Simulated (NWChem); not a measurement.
```csv
,SMILES,formula,geometry optimised at
A,[TiH2]([OH])[OH],TiH4O2,B3LYP/6-31G* (spherical d)
B,[SH][Al]([Cl])[Cl],AlHSCl2,PBE0/def2-SVP
C,CN([SiH])C,"C2H7NSi, singlet",PBE0/def2-SVP
D,[SH][SnH]([SH])[SH],SnH4S3,PBE0/def2-SVP
```

Q: Rank by dipole moment, lowest first, as NWChem gives it at r2SCAN0/def2-SVP; def2 core potentials past Kr. Flexible species stand in one conformer each, which need not be the lowest.

A: D (0.53 D), B (1.24 D), C (2.39 D), A (3.86 D)
